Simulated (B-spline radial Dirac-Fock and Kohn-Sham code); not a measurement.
Core and valence levels of Rn⁷⁺

System: radon as Rn⁷⁺, configuration [Xe] 4f14 5d10 6s1; nuclear rms radius 5.6915 fm (A = 222).

Level of theory: Dirac-Fock (average of configuration) total-energy differences with a finite nucleus, the Breit interaction including its frequency dependence, and self-energy and vacuum-polarisation corrections; a radial atomic solver. Correlation energy is missing from these numbers. Energies are counted from the vacuum level. Subshells whose hole state is unreliable or did not converge are left out.

All terms are in eV, carry their sign (relaxation lowers the binding energy) and add up to the binding energy; ⟨r⟩ is the mean radius of the orbital in the initial state.

```
subshell  −ε (Koopmans)  relaxation    Breit  self-energy  vacuum polarisation  binding energy  ⟨r⟩ (bohr)
       K        99168.2      -95.62  -379.91      -261.12                59.33         98490.9       0.015
      L1        18286.7      -56.13   -45.46       -40.83                 8.84         18153.1       0.062
      L2        17566.6      -61.44   -75.23        -2.32                 0.78         17428.4       0.051
      L3        14812.0      -56.55   -42.19        -3.57                -0.28         14709.4       0.060
      M1         4627.0      -30.26    -8.68        -9.55                 2.04          4580.6       0.162
      M2         4302.3      -31.62   -14.79        -0.77                 0.20          4255.3       0.153
      M3         3671.9      -28.93    -7.67        -0.92                -0.08          3634.3       0.170
      M4         3150.6      -32.34    -6.48         0.64                -0.09          3112.3       0.148
      M5         3019.7      -31.43    -4.21         0.30                -0.09          2984.3       0.153
      N1         1211.1      -11.91    -1.87        -2.46                 0.53          1195.4       0.356
      N2         1067.1      -11.87    -3.29        -0.15                 0.05          1051.8       0.356
      N3          906.5      -10.43    -1.45        -0.19                -0.03           894.4       0.390
      N4          673.4      -10.50    -0.97         0.18                -0.03           662.1       0.391
      N5          643.2      -10.06    -0.45         0.10                -0.03           632.8       0.402
      N6          337.2      -10.44     0.10         0.15                -0.02           327.0       0.403
      N7          329.9      -10.21     0.32         0.12                -0.02           320.2       0.409
      O2          259.9       -2.40    -0.61        -0.01                 0.01           256.9       0.816
      O3          226.1       -1.91    -0.22        -0.02                -0.01           224.0       0.892
      O4          144.1       -1.45    -0.08         0.04                -0.01           142.6       1.026
      O5          139.3       -1.32     0.00         0.03                -0.01           138.0       1.056
      P1          102.6       -0.24    -0.08        -0.13                 0.03           102.2       1.670
```

For the deepest level, K (1s), the Breit terms make up -0.386 % of the binding energy, QED -0.205 % and orbital relaxation -0.097 %.

Spin-orbit splittings: 2p 2719.0 eV, 3p 620.9 eV, 3d 128.0 eV, 4p 157.4 eV, 4d 29.30 eV, 4f 6.80 eV, 5p 32.90 eV, 5d 4.59 eV.

Going to the tabulated ground configuration of the next ion removes an electron from P1 (6s), computed at 102.2 eV. NIST lists 102 ± 2.1 eV as the ionisation energy of this species (theoretical), -0.21 eV from the computed value, within the stated uncertainty.
